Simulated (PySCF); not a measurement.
PySCF was given this input:
```python
from pyscf import gto, scf, dft

mol = gto.M(
    atom='''
Sb   -0.00000000    0.00000000   -0.00000000
F    -1.82197236   -1.35064072    0.02306782
F    -0.25882159    2.25321074   -0.01996208
F     2.08079395   -0.90257002   -0.00310574
''',
    basis='def2-svp',
    ecp={'Sb': 'def2-svp'},
    charge=-1,
    spin=1,
    verbose=3,
)

mf = dft.UKS(mol)
mf.xc = 'r2scan'
mf.kernel()
mf.analyze()
```

### Question
Predict the total energy from R2SCAN/def2-SVP (PySCF).

### Answer
-14682.3460 eV

### Question
Estimate the HOMO energy that R2SCAN/def2-SVP returns for this input.

### Answer
-0.01 eV

These values belong to the state on which the SCF converged, which isn't shown to be the lowest. The geometry comes from GFN2-xTB and wasn't relaxed with R2SCAN. It is almost planar, whereas neutral SbF3 is pyramidal with shorter bonds, so it needn't be the anion's true minimum.
